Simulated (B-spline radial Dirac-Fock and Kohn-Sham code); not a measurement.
# Compton profile of At⁷⁷⁺

System: the At⁷⁷⁺ ion, 1s2 2s2 2p4.

The run's input, task.json:

```json
{"items": [{
  "Z": 85,
  "q": 77,
  "cfg": [[1, 0, 2], [2, 0, 2], [2, 1, 4]],
  "A": 210,
  "rrms": 5.5391,
  "do": ["scatter"],
  "s": [0.0, 0.1, 0.12, 0.14, 0.18, 0.21, 0.26, 0.32, 0.39, 0.47, 0.57, 0.7, 0.85, 1.03, 1.26, 1.53, 1.86, 2.27, 2.76, 3.35, 4.08, 4.97, 6.05],
  "pz": [0, 0.1, 0.2, 0.3, 0.4, 0.5, 0.6, 0.8, 1.0, 1.2, 1.4, 1.6, 1.8, 2.0, 2.5, 3.0, 4.0, 5.0, 7.0, 10.0, 15.0, 20.0, 30.0, 40.0, 60.0, 100.0],
  "hv_scatter": [2000, 8047.8, 10000, 20000, 30000, 100000, 200000, 1000000]
}]}
```

Run with: `python xray_run.py task.json out`

Level of theory: the impulse approximation on Dirac-Fock densities; a B-spline atomic structure program. pz is in atomic units of momentum; subshell profiles are per electron, for a selection of subshells; open shells are spread over both j values by their weights.

| pz | J total | J 1s1/2 | J 2p1/2 | J 2p3/2 |
| --- | --- | --- | --- | --- |
| 0 | 0.1362 | 0.00835 | 0.0141 | 0.0161 |
| 1.2 | 0.1359 | 0.00835 | 0.0141 | 0.0161 |
| 1.4 | 0.1358 | 0.00835 | 0.0141 | 0.0161 |
| 1.6 | 0.1357 | 0.00835 | 0.0141 | 0.0161 |
| 1.8 | 0.1355 | 0.00834 | 0.0141 | 0.0161 |
| 2 | 0.1354 | 0.00834 | 0.0141 | 0.0161 |
| 2.5 | 0.1349 | 0.00834 | 0.0141 | 0.0161 |
| 3 | 0.1343 | 0.00833 | 0.0140 | 0.0161 |
| 4 | 0.1329 | 0.00831 | 0.0140 | 0.0161 |
| 5 | 0.1311 | 0.00828 | 0.0140 | 0.0160 |
| 7 | 0.1265 | 0.00822 | 0.0140 | 0.0160 |
| 10 | 0.1173 | 0.00808 | 0.0138 | 0.0156 |
| 15 | 0.09839 | 0.00776 | 0.0130 | 0.0144 |
| 20 | 0.07846 | 0.00734 | 0.0116 | 0.0123 |
| 30 | 0.04631 | 0.00630 | 0.00773 | 0.00724 |
| 40 | 0.02750 | 0.00518 | 0.00443 | 0.00359 |
| 60 | 0.01161 | 0.00321 | 0.00128 | 0.000774 |
| 100 | 0.003128 | 0.00111 | 0.000144 | 5.23e-05 |

J(0) = 0.1362. The 2s1/2 subshell gives the largest part, 43 %.

Mean momentum ⟨p⟩ by subshell (a.u.): 1s1/2 96.5, 2s1/2 35.4, 2p1/2 45.9, 2p3/2 38.8.

Values without a named source are computed, but for edge energies of neutral atoms, which are taken from tables.
